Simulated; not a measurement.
Geometry optimisation of C₈H₁₆, SMILES `C[C@@H]1CCC[C@H](C)C1`.

```yaml
crystal:
  periodic: [false, false, false]
  atoms:
    - {symbol: C, position_ang: [0.593700, -1.129360, -2.405140]}
    - {symbol: C, position_ang: [-0.165700, -0.539080, -1.220060]}
    - {symbol: C, position_ang: [-0.311270, 0.975930, -1.363990]}
    - {symbol: C, position_ang: [-1.068290, 1.563600, -0.177280]}
    - {symbol: C, position_ang: [-0.361640, 1.224660, 1.131340]}
    - {symbol: C, position_ang: [-0.215780, -0.288380, 1.295060]}
    - {symbol: C, position_ang: [0.494410, -0.629680, 2.602100]}
    - {symbol: C, position_ang: [0.541180, -0.862410, 0.096800]}
    - {symbol: H, position_ang: [0.080970, -0.905120, -3.337890]}
    - {symbol: H, position_ang: [0.673800, -2.210000, -2.309650]}
    - {symbol: H, position_ang: [1.598270, -0.714470, -2.457970]}
    - {symbol: H, position_ang: [-1.168210, -0.982170, -1.193320]}
    - {symbol: H, position_ang: [0.682180, 1.427710, -1.420130]}
    - {symbol: H, position_ang: [-0.837210, 1.210350, -2.292320]}
    - {symbol: H, position_ang: [-1.146920, 2.647550, -0.286920]}
    - {symbol: H, position_ang: [-2.082100, 1.156150, -0.157100]}
    - {symbol: H, position_ang: [0.630420, 1.682760, 1.136780]}
    - {symbol: H, position_ang: [-0.923390, 1.635300, 1.973460]}
    - {symbol: H, position_ang: [-1.218010, -0.732380, 1.316910]}
    - {symbol: H, position_ang: [0.583910, -1.707310, 2.720000]}
    - {symbol: H, position_ang: [-0.058350, -0.235840, 3.452430]}
    - {symbol: H, position_ang: [1.493850, -0.199540, 2.615090]}
    - {symbol: H, position_ang: [0.634170, -1.945550, 0.206530]}
    - {symbol: H, position_ang: [1.550000, -0.442720, 0.075250]}
basis:
  gaussian: {orbitals: def2-TZVP}
hamiltonian: {xc: pbe0, dispersion: d4}
relax: {f_tol: 0.005, max_steps: 150}
```

```sh
$ dft run in.yaml --threads 4 --pin off --events-out ev --progress --plain --max-ram 41984MiB --backend cuda --devices 0, --max-vram 37GiB
```

Shortened log:

```
Functional definition: PBE0
mean field -8550.53540486 eV, -314.2263803676 hartree, gradient 7.8e-6 eV, S^2 0.000000; 0 other end points of the search recorded, 0 dependent functions left out
relax step   1: F+E_penalty+E_count = -8551.04134873 eV  Δ(F+E_penalty+E_count) = +0.000e0 eV  max|allowed force component| = 7.165e-1 eV/Å  Δτ_max = 0.0000 Å  (29 SCF iters, accepted)
mean field -8550.56049550 eV, -314.2273024316 hartree, gradient 1.4e-5 eV, S^2 0.000000; 0 other end points of the search recorded, 0 dependent functions left out
relax step   2: F+E_penalty+E_count = -8551.06444924 eV  Δ(F+E_penalty+E_count) = -2.310e-2 eV  max|allowed force component| = 2.148e-1 eV/Å  Δτ_max = 0.0283 Å  (29 SCF iters, accepted)
mean field -8550.56359870 eV, -314.2274164722 hartree, gradient 1.4e-5 eV, S^2 0.000000; 0 other end points of the search recorded, 0 dependent functions left out
relax step   3: F+E_penalty+E_count = -8551.06822800 eV  Δ(F+E_penalty+E_count) = -3.779e-3 eV  max|allowed force component| = 5.092e-2 eV/Å  Δτ_max = 0.0100 Å  (31 SCF iters, accepted)
mean field -8550.56377425 eV, -314.2274229235 hartree, gradient 1.4e-5 eV, S^2 0.000000; 0 other end points of the search recorded, 0 dependent functions left out
relax step   4: F+E_penalty+E_count = -8551.06857643 eV  Δ(F+E_penalty+E_count) = -3.484e-4 eV  max|allowed force component| = 4.624e-3 eV/Å  Δτ_max = 0.0074 Å  (31 SCF iters, accepted)
mean field -8550.56377425 eV, -314.2274229235 hartree, gradient 1.4e-5 eV, S^2 0.000000; 1 other end points of the search recorded, 0 dependent functions left out
Total energy: -8551.06861850 eV, -314.2459756074 hartree
Atom 0 at     0.600516    -1.126098    -2.403680 Å, force    -0.000582    -0.000064     0.000901 eV/Å
Atom 1 at    -0.158379    -0.537423    -1.227332 Å, force     0.000382     0.002550     0.002396 eV/Å
Atom 2 at    -0.326786     0.971263    -1.365815 Å, force    -0.004567    -0.001356    -0.000238 eV/Å
Atom 3 at    -1.062252     1.572984    -0.177960 Å, force     0.002502    -0.000389     0.000185 eV/Å
Atom 4 at    -0.376821     1.220225     1.133428 Å, force    -0.004624    -0.001296     0.000243 eV/Å
Atom 5 at    -0.208865    -0.285453     1.301989 Å, force     0.000463     0.002136    -0.002742 eV/Å
Atom 6 at     0.500762    -0.627376     2.600365 Å, force    -0.000613    -0.000347    -0.000858 eV/Å
Atom 7 at     0.518472    -0.870635     0.097090 Å, force    -0.004441    -0.002505     0.000136 eV/Å
Atom 8 at     0.098883    -0.908944    -3.350677 Å, force     0.002429    -0.001368     0.002430 eV/Å
Atom 9 at     0.694908    -2.211742    -2.314008 Å, force     0.000341     0.003068    -0.001449 eV/Å
Atom 10 at     1.610980    -0.708566    -2.459629 Å, force    -0.001751    -0.000522    -0.000390 eV/Å
Atom 11 at    -1.163575    -0.983280    -1.208380 Å, force     0.001664     0.000887    -0.000273 eV/Å
Atom 12 at     0.668287     1.429403    -1.448108 Å, force     0.002218    -0.000382     0.001018 eV/Å
Atom 13 at    -0.852312     1.203364    -2.298099 Å, force    -0.000655    -0.000616    -0.000597 eV/Å
Atom 14 at    -1.136024     2.659163    -0.287633 Å, force     0.001215    -0.000577     0.000116 eV/Å
Atom 15 at    -2.091342     1.192609    -0.160692 Å, force     0.000647    -0.000614     0.000123 eV/Å
Atom 16 at     0.615989     1.689558     1.163114 Å, force     0.002308    -0.000453    -0.000839 eV/Å
Atom 17 at    -0.937952     1.629514     1.980079 Å, force    -0.000709    -0.000485     0.000630 eV/Å
Atom 18 at    -1.214217    -0.730362     1.331727 Å, force     0.001671     0.000761     0.000065 eV/Å
Atom 19 at     0.596008    -1.708947     2.729646 Å, force    -0.000037     0.003303     0.000965 eV/Å
Atom 20 at    -0.037909    -0.231138     3.465476 Å, force     0.002612    -0.001539    -0.002016 eV/Å
Atom 21 at     1.509188    -0.201458     2.613356 Å, force    -0.001591    -0.000748     0.000243 eV/Å
Atom 22 at     0.606522    -1.957612     0.207143 Å, force    -0.001259    -0.001879     0.000165 eV/Å
Atom 23 at     1.545908    -0.479050     0.078579 Å, force     0.002375     0.002433    -0.000214 eV/Å
Dipole moment:    -0.040284     0.002446    -0.001041 e Å
```

It took 9.5 s on 4 threads of an AMD EPYC 7R13 on a shared host and a share of an NVIDIA H100 80 GB, with 0.97 GiB of host memory at the peak.
